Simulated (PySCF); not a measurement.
## A small calculation by hand: chemical shift, span and skew from a shielding tensor

Al(H)2(F)(NH3) (AlFH5N), SMILES N.[F][AlH2] (of its parts, which are bonded in the computed structure), neutral, multiplicity 1. Atoms are numbered in the order given.

```xyz
8

Al     0.6206    -0.3289     0.0000
H      1.4032    -0.2847     1.3810
H      1.4032    -0.2847    -1.3810
F     -0.7984    -1.2366     0.0000
N     -0.3146     1.5027     0.0000
H     -0.9095     1.5848    -0.8203
H      0.3321     2.2864     0.0000
H     -0.9095     1.5848     0.8203
```
Charge 0, spin multiplicity 1.

Geometry: B3LYP-D3(BJ)/def2-TZVP.

GIAO shieldings from HF/pcSseg-2 in PySCF, non-relativistic, no solvent. The symmetric part of the tensor of F4 has the principal values 367.5, 406.1, 426.5 ppm. The same nucleus in CFCl3 has σ = 237.3 ppm at this level (PySCF, at its B3LYP-D3(BJ)/def2-TZVP geometry).

**Question.** Work out the isotropic shielding, the ¹⁹F shift against CFCl3, the span and the skew.

**Answer.** 
σ(iso) = (σ11 + σ22 + σ33)/3 = 400.0 ppm. δ = σ(ref) − σ(iso) = 237.3 − (400.0) = -162.7 ppm.
Span Ω = σ33 − σ11 = 59.0 ppm. Skew κ = 3(σ(iso) − σ22)/Ω = -0.31. Tumbling in solution averages the tensor to δ; in a static solid the shielding alone would spread this spin-1/2 line over Ω.
